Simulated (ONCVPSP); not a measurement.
## Plane-wave convergence, ONCV potential for cadmium

```
Element                 : Cd
Generator               : ONCVPSP 4.0.1
Type                    : optimised norm-conserving Vanderbilt (ONCV)
Functional              : PBE
Relativity              : non-relativistic
Frozen core             : [Ar] 3d10
Valence charge          : 20
Reference configuration : 4s2 4p6 4d10 5s1.5 5p0.5
Partial waves           : 4s+5s: rc 1.50 bohr, ncon 3, nbas 7, qcut 8.1 1/bohr, 3 projectors, debl 1.9 Ha; 4p+5p: rc 1.95 bohr, ncon 3, nbas 8, qcut 7.3 1/bohr, 2 projectors; 4d: rc 1.20 bohr, ncon 5, nbas 8, qcut 7.6 1/bohr, 2 projectors, debl 3.3 Ha
Local potential         : polynomial inside 1.15 bohr (lpopt 2, dvloc0 2 Ha)
Core correction         : polynomial model core, fcfact 0.45
```

**Question.** For each optimised wave give the share of its norm inside rc, the residual kinetic energy above qcut (Ha) and the cutoffs (Ha) for errors of 10, 1, 0.1 and 0.01 mHa per electron.

**Answer.**

| wave | norm inside rc | residual KE | 10 mHa | 1 mHa | 0.1 mHa | 0.01 mHa |
| --- | --- | --- | --- | --- | --- | --- |
| 4s | 0.956 | 3.3e-06 | 17.1 | 23.0 | 27.3 | 30.8 |
| 5s | 0.053 | 2.4e-06 | 11.0 | 20.9 | 26.2 | 30.3 |
| s projector 3 | 0.097 | 1.2e-05 | 16.9 | 24.3 | 29.1 | 34.0 |
| 4p | 0.987 | 2.9e-07 | 14.7 | 18.4 | 21.2 | 23.4 |
| 5p | 0.048 | 5.0e-08 | 9.7 | 14.4 | 18.4 | 21.4 |
| 4d | 0.531 | 8.5e-03 | 28.3 | 61.2 | 132.4 | 154.3 |
| d projector 2 | 0.067 | 6.1e-03 | 27.0 | 35.4 | 61.5 | 108.5 |

The occupied waves need 61 Ha and 132 Ha for 1 and 0.1 mHa. 1 of 4 tests not solved or not reliable.

The ONCVPSP run behind this took 4.5 s on one thread (processor not recorded).
